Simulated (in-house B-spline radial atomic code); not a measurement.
Orbital energies and mean radii along the 64-electron series, configuration [Kr] 4d10 4f14 5s2 5p2. The effective charge is n√(-2ε), a non-relativistic measure. Computed with an all-electron radial atomic-structure program (B-spline basis): Dirac-Hartree-Fock, average of the configuration, finite nuclei.

| ion | Z | energy of 4d3/2 (Eh) | mean radius of 4d3/2 (bohr) | energy of 5p3/2 (Eh) | mean radius of 5p3/2 (bohr) | energy of 4p3/2 (Eh) | mean radius of 4p3/2 (bohr) | effective charge of 4d3/2 |
| --- | --- | --- | --- | --- | --- | --- | --- | --- |
| W10+ | 74 | -16.339 | 0.50326 | -7.2306 | 1.1412 | -22.617 | 0.48714 | 22.866 |
| Re11+ | 75 | ? | ? | ? | ? | ? | ? | ? |
| Os12+ | 76 | -19.614 | 0.47982 | -9.1774 | 1.0604 | -26.259 | 0.46779 | 25.053 |
| Ir13+ | 77 | ? | ? | ? | ? | ? | ? | ? |
| Pt14+ | 78 | -23.19 | 0.45815 | -11.31 | 0.99126 | -30.21 | 0.4496 | 27.241 |
| Au15+ | 79 | ? | ? | ? | ? | ? | ? | ? |
| Hg16+ | 80 | -27.058 | 0.43814 | -13.624 | 0.93136 | -34.459 | 0.43254 | 29.425 |
| Tl17+ | 81 | -29.099 | 0.42871 | -14.849 | 0.90426 | -36.693 | 0.42441 | 30.515 |
| Pb18+ | 82 | -31.212 | 0.41965 | -16.118 | 0.87883 | -38.999 | 0.41654 | 31.603 |
| Bi19+ | 83 | -33.394 | 0.41093 | -17.432 | 0.85489 | -41.377 | 0.40892 | 32.69 |
| Po20+ | 84 | -35.647 | 0.40254 | -18.79 | 0.83231 | -43.827 | 0.40154 | 33.774 |
| At21+ | 85 | -37.97 | 0.39447 | -20.192 | 0.81098 | -46.348 | 0.39439 | 34.857 |

Task: Fill in the row of Re11+.

Result: energy of 4d3/2 (Eh): -17.939; mean radius of 4d3/2 (bohr): 0.49131; energy of 5p3/2 (Eh): -8.1805; mean radius of 5p3/2 (bohr): 1.0991; energy of 4p3/2 (Eh): -24.399; mean radius of 4p3/2 (bohr): 0.47732; effective charge of 4d3/2: 23.959.

Task: Fill in the row of Ir13+.

Result: energy of 4d3/2 (Eh): -21.366; mean radius of 4d3/2 (bohr): 0.46877; energy of 5p3/2 (Eh): -10.221; mean radius of 5p3/2 (bohr): 1.0245; energy of 4p3/2 (Eh): -28.196; mean radius of 4p3/2 (bohr): 0.45855; effective charge of 4d3/2: 26.148.

Task: Fill in the row of Au15+.

Result: energy of 4d3/2 (Eh): -25.088; mean radius of 4d3/2 (bohr): 0.44794; energy of 5p3/2 (Eh): -12.444; mean radius of 5p3/2 (bohr): 0.96028; energy of 4p3/2 (Eh): -32.297; mean radius of 4p3/2 (bohr): 0.44093; effective charge of 4d3/2: 28.334.

Task: How does the screening of 4d3/2 change?

Result: Z less the effective charge goes from 51.13 at Z = 74 to 50.14 at Z = 85; as the effective charge is taken from the energy by the non-relativistic formula, relativistic binding enters this too.

Cost: 12 timed runs behind this needed 0.86 to 2 s of wall time each (median 1.4 s), on one thread (processor not recorded).
